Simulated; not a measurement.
B3LYP has the VWN-RPA correlation part, as in Gaussian. 

# adamantane-like cage (HSi)3(vinylSi)O6 (charge 0, multiplicity 1)

The numbers are results of an electronic-structure code with B3LYP-D3(BJ)/def2-SVP, not measurements.

| Property | Value |
|---|---|
| HOMO | -8.22 eV |
| dipole moment | 1.29 D |
| LUMO | -1.02 eV |
| HOMO–LUMO gap | 7.19 eV |
| total energy | -45960.58 eV |

```xyz
18

Si     0.5195     0.5529     0.2411
Si     0.5703    -1.6507    -1.5972
Si    -1.4519     0.3512    -1.8352
Si    -1.5022    -1.4746     0.3644
O      1.4138    -0.5461    -0.6650
O     -0.4677     1.3163    -0.8863
O     -0.5195    -0.3858     1.1724
O     -2.3537    -0.5655    -0.7577
O     -0.4642    -2.4358    -0.5353
O     -0.4228    -0.7356    -2.5915
H      1.4385    -2.5681    -2.3381
H     -2.2781     1.1110    -2.7755
H     -2.3693    -2.2442     1.2591
C      1.5275     1.6919     1.2590
C      1.4072     1.7324     2.5930
H      2.2452     2.3546     0.7610
H      0.7007     1.0845     3.1224
H      2.0069     2.4113     3.2090
```
Charge 0, spin multiplicity 1.
